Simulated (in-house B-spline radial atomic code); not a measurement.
Ionisation energies along the 21-electron series, configuration [Ar] 3d3, as differences of self-consistent energies. NIST's values go from ground level to ground level; the uncertainty of those that are theory runs from under 0.1 % in few-electron ions to several per cent in heavy many-electron ones. Computed with an all-electron radial atomic-structure program (B-spline basis): non-relativistic Hartree-Fock, average of the configuration, point nuclei.

For ions that NIST doesn't list, the configuration is carried over from the isoelectronic series.

This level leaves out relativity, spin-orbit splitting included, which matters for heavy ions.

```json
{"ion": "Pu73+", "configuration after": "[Ar] 3d2", "ionisation energy (eV)": "9102.3", "IE/(q+1)² (eV)": "1.6622", "-ε less Coulomb ΔSCF (eV)": "2.2272", "tabulated value (eV)": "9310", "tabulated kind": "tabulated theory", "computed minus tabulated (eV)": "-208"}
{"ion": "Am74+", "configuration after": "[Ar] 3d2", "ionisation energy (eV)": "?", "IE/(q+1)² (eV)": "?", "-ε less Coulomb ΔSCF (eV)": "?", "tabulated value (eV)": "?", "tabulated kind": "tabulated theory", "computed minus tabulated (eV)": "?"}
{"ion": "Cm75+", "configuration after": "[Ar] 3d2", "ionisation energy (eV)": "9579.3", "IE/(q+1)² (eV)": "1.6585", "-ε less Coulomb ΔSCF (eV)": "2.2294", "tabulated value (eV)": "9820", "tabulated kind": "tabulated theory", "computed minus tabulated (eV)": "-241"}
{"ion": "Bk76+", "configuration after": "[Ar] 3d2", "ionisation energy (eV)": "?", "IE/(q+1)² (eV)": "?", "-ε less Coulomb ΔSCF (eV)": "?", "tabulated value (eV)": "?", "tabulated kind": "tabulated theory", "computed minus tabulated (eV)": "?"}
{"ion": "Cf77+", "configuration after": "[Ar] 3d2", "ionisation energy (eV)": "10068.3", "IE/(q+1)² (eV)": "1.6549", "-ε less Coulomb ΔSCF (eV)": "2.2314", "tabulated value (eV)": "10330", "tabulated kind": "tabulated theory", "computed minus tabulated (eV)": "-262"}
{"ion": "Es78+", "configuration after": "[Ar] 3d2", "ionisation energy (eV)": "10317.4", "IE/(q+1)² (eV)": "1.6532", "-ε less Coulomb ΔSCF (eV)": "2.2324", "tabulated value (eV)": "10590", "tabulated kind": "tabulated theory", "computed minus tabulated (eV)": "-273"}
{"ion": "Fm79+", "configuration after": "[Ar] 3d2", "ionisation energy (eV)": "10569.5", "IE/(q+1)² (eV)": "1.6515", "-ε less Coulomb ΔSCF (eV)": "2.2333", "tabulated value (eV)": "10860", "tabulated kind": "tabulated theory", "computed minus tabulated (eV)": "-291"}
{"ion": "Md80+", "configuration after": "[Ar] 3d2", "ionisation energy (eV)": "10824.6", "IE/(q+1)² (eV)": "1.6498", "-ε less Coulomb ΔSCF (eV)": "2.2342", "tabulated value (eV)": "11130", "tabulated kind": "tabulated theory", "computed minus tabulated (eV)": "-305"}
{"ion": "No81+", "configuration after": "[Ar] 3d2", "ionisation energy (eV)": "11082.7", "IE/(q+1)² (eV)": "1.6482", "-ε less Coulomb ΔSCF (eV)": "2.2352", "tabulated value (eV)": "11410", "tabulated kind": "tabulated theory", "computed minus tabulated (eV)": "-327"}
{"ion": "Lr82+", "configuration after": "[Ar] 3d2", "ionisation energy (eV)": "11343.9", "IE/(q+1)² (eV)": "1.6467", "-ε less Coulomb ΔSCF (eV)": "2.236", "tabulated value (eV)": "11680", "tabulated kind": "tabulated theory", "computed minus tabulated (eV)": "-336"}
{"ion": "Rf83+", "configuration after": "[Ar] 3d2", "ionisation energy (eV)": "11608.1", "IE/(q+1)² (eV)": "1.6451", "-ε less Coulomb ΔSCF (eV)": "2.2369", "tabulated value (eV)": "11960", "tabulated kind": "tabulated theory", "computed minus tabulated (eV)": "-352"}
{"ion": "Db84+", "configuration after": "[Ar] 3d2", "ionisation energy (eV)": "11875.3", "IE/(q+1)² (eV)": "1.6436", "-ε less Coulomb ΔSCF (eV)": "2.2378", "tabulated value (eV)": "12250", "tabulated kind": "tabulated theory", "computed minus tabulated (eV)": "-375"}
{"ion": "Sg85+", "configuration after": "[Ar] 3d2", "ionisation energy (eV)": "12145.5", "IE/(q+1)² (eV)": "1.6422", "-ε less Coulomb ΔSCF (eV)": "2.2386", "tabulated value (eV)": "12540", "tabulated kind": "tabulated theory", "computed minus tabulated (eV)": "-394"}
{"ion": "Bh86+", "configuration after": "[Ar] 3d2", "ionisation energy (eV)": "?", "IE/(q+1)² (eV)": "?", "-ε less Coulomb ΔSCF (eV)": "?", "tabulated value (eV)": "?", "tabulated kind": "tabulated theory", "computed minus tabulated (eV)": "?"}
{"ion": "Hs87+", "configuration after": "[Ar] 3d2", "ionisation energy (eV)": "12695.1", "IE/(q+1)² (eV)": "1.6393", "-ε less Coulomb ΔSCF (eV)": "2.2402", "tabulated value (eV)": "13130", "tabulated kind": "tabulated theory", "computed minus tabulated (eV)": "-435"}
{"ion": "Mt88+", "configuration after": "[Ar] 3d2", "ionisation energy (eV)": "12974.4", "IE/(q+1)² (eV)": "1.638", "-ε less Coulomb ΔSCF (eV)": "2.241", "tabulated value (eV)": "13400", "tabulated kind": "tabulated theory", "computed minus tabulated (eV)": "-426"}
{"ion": "Ds89+", "configuration after": "[Ar] 3d2", "ionisation energy (eV)": "13256.7", "IE/(q+1)² (eV)": "1.6366", "-ε less Coulomb ΔSCF (eV)": "2.2418", "tabulated value (eV)": "13700", "tabulated kind": "tabulated theory", "computed minus tabulated (eV)": "-443"}
{"ion": "Rg90+", "configuration after": "[Ar] 3d2", "ionisation energy (eV)": "13542.1", "IE/(q+1)² (eV)": "1.6353", "-ε less Coulomb ΔSCF (eV)": "2.2426", "tabulated value (eV)": "-", "tabulated kind": "-", "computed minus tabulated (eV)": "-"}
{"ion": "Cn91+", "configuration after": "[Ar] 3d2", "ionisation energy (eV)": "13830.5", "IE/(q+1)² (eV)": "1.634", "-ε less Coulomb ΔSCF (eV)": "2.2433", "tabulated value (eV)": "-", "tabulated kind": "-", "computed minus tabulated (eV)": "-"}
{"ion": "Fl93+", "configuration after": "[Ar] 3d2", "ionisation energy (eV)": "14416.3", "IE/(q+1)² (eV)": "1.6315", "-ε less Coulomb ΔSCF (eV)": "2.2448", "tabulated value (eV)": "-", "tabulated kind": "-", "computed minus tabulated (eV)": "-"}
{"ion": "Mc94+", "configuration after": "[Ar] 3d2", "ionisation energy (eV)": "14713.8", "IE/(q+1)² (eV)": "1.6303", "-ε less Coulomb ΔSCF (eV)": "2.2455", "tabulated value (eV)": "-", "tabulated kind": "-", "computed minus tabulated (eV)": "-"}
{"ion": "Lv95+", "configuration after": "[Ar] 3d2", "ionisation energy (eV)": "15014.2", "IE/(q+1)² (eV)": "1.6291", "-ε less Coulomb ΔSCF (eV)": "2.2462", "tabulated value (eV)": "-", "tabulated kind": "-", "computed minus tabulated (eV)": "-"}
{"ion": "Ts96+", "configuration after": "[Ar] 3d2", "ionisation energy (eV)": "15317.7", "IE/(q+1)² (eV)": "1.628", "-ε less Coulomb ΔSCF (eV)": "2.2468", "tabulated value (eV)": "-", "tabulated kind": "-", "computed minus tabulated (eV)": "-"}
{"ion": "Og97+", "configuration after": "[Ar] 3d2", "ionisation energy (eV)": "15624.3", "IE/(q+1)² (eV)": "1.6268", "-ε less Coulomb ΔSCF (eV)": "2.2475", "tabulated value (eV)": "-", "tabulated kind": "-", "computed minus tabulated (eV)": "-"}
```

Problem. Fill in the row of Am74+.

Solution. ionisation energy (eV): 9339.3; IE/(q+1)² (eV): 1.6603; -ε less Coulomb ΔSCF (eV): 2.2283; tabulated value (eV): 9560; computed minus tabulated (eV): -221.

Problem. Fill in the row of Bk76+.

Solution. ionisation energy (eV): 9822.3; IE/(q+1)² (eV): 1.6567; -ε less Coulomb ΔSCF (eV): 2.2304; tabulated value (eV): 10070; computed minus tabulated (eV): -248.

Problem. Fill in the row of Bh86+.

Solution. ionisation energy (eV): 12418.8; IE/(q+1)² (eV): 1.6407; -ε less Coulomb ΔSCF (eV): 2.2394; tabulated value (eV): 12830; computed minus tabulated (eV): -411.

Timing: 48 timed runs behind this needed 0.03 to 0.1 s of wall time each (median 0.05 s), on one thread (processor not recorded).
